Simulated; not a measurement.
The gradient vanishes at this geometry of H6Si4.

```xyz
10

Si    -1.1282     0.9747     0.3481
Si     1.0391     0.6348     0.9280
Si     2.3180    -0.9102     0.1734
Si    -2.2569    -0.1941    -1.0491
H     -1.8033     2.1158     1.0116
H      1.5986     1.5830     1.9211
H      3.7226    -1.0515     0.6137
H      1.8615    -1.9068    -0.8187
H     -1.6811    -1.3523    -1.7653
H     -3.6703     0.1066    -1.3629
```
Charge 0, spin multiplicity 1.

Question: Is this stationary point a minimum or a saddle point for PBE0/def2-TZVP, restricted? Give the evidence from the Hessian.

Answer: Saddle of order 2, 113i, 59i cm⁻¹. Modes (cm⁻¹): 113i, 59i, 56, 63, 152, 320, 351, 386, 451, 486, 531, 534 (the lowest ones). The lowest imaginary mode moves mainly H8, H9, H6, H5. Stepping along it and relaxing lowers the energy by 1.13 kcal/mol: the bonds are kept (that point against this one: sorted bond angles differing by up to 8°; Si–Si–Si–Si torsions 66° against 0°), and the point group is then C2 (minimum). Another start of this set ends 41.7 kcal/mol lower than the final point ([SiH]1=[SiH][SiH2][SiH2]1; C2v).
